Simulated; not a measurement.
Reactions of BBrClH₂N (`NB(Cl)Br`).

Gas-phase electronic energies from the program, PBE0-D4/def2-TZVP geometries. CCSD(T)/CBS adds triple-zeta CCSD(T) − MP2 to the extrapolated MP2 energy (def2 sets, frozen cores). This one scheme is used for every species. Functionals use def2-TZVPP. def2 core potentials past Kr. For Br, Cd, Ge outer-core shells are correlated without core-valence functions, which leaves a few kJ/mol of doubt a bond. Scalar relativity is left out up to krypton. Each species was taken in one conformer, which may not be the lowest.

```csv
reaction,CCSD/CBS(def2) (kcal/mol),B2PLYP (kcal/mol),CCSD(T)/CBS(def2) (kcal/mol)
`NB(Cl)Br` + H₂S → `NB(S)Br` + HCl,4.9,5.3,4.6
`NB(Cl)Br` + `CBr` → `NB(Br)Br` + `CCl`,3.8,4.7,3.8
`NB(Cl)Br` + `[OH][Cd][SH]` → `NB(S)Cl` + `[OH][Cd][Br]`,-8.9,-8.4,-8.2
`NB(Cl)Br` + `CB(O)F` → `CB(Cl)Br` + `NB(O)F`,7.0,7.6,7.1
`NB(Cl)Br` + `C[SiH2][O][GeH3]` → `NB(Cl)[O][GeH3]` + `C[SiH2]Br`,-8.4,-8.0,-8.2
`NB(Cl)Br` + `C1O[SiH2]O[SiH2]1` → `NBBr` + `Cl[SiH]1CO[SiH2]O1`,-9.6,-9.1,-9.4
`NB(Cl)Br` + `BCBCC` → `CCB(Cl)Br` + `BCBN`,-5.0,-5.2,-5.6
`NB(Cl)Br` + `OC=S` → `NB(Cl)OC=S` + HBr,-7.5,-7.6,-7.1
`NB(Cl)Br` + `BO[SiH3]` → `NB(Cl)O[SiH3]` + `BBr`,1.7,2.4,2.0
`NB(Cl)Br` + `C=CCF` → `NB(Cl)CF` + `C=CBr`,26.5,25.5,26.3
```

Largest T1 diagnostic: 0.018, for `OC=S`.

Wall times of runs on species here (2 to 15 atoms): PBE0-D4/def2-TZVPP single point (31 runs), 0.2 to 5.5 s each; PBE0-D4/def2-TZVP vibrational analysis (28 runs), 1.5 s to 3.1 min each. They ran on 2 to 4 threads of various AMD EPYC, Arm Neoverse and Intel Xeon processors (where recorded). Some hosts were shared, so the times are rough. The program was a development build.
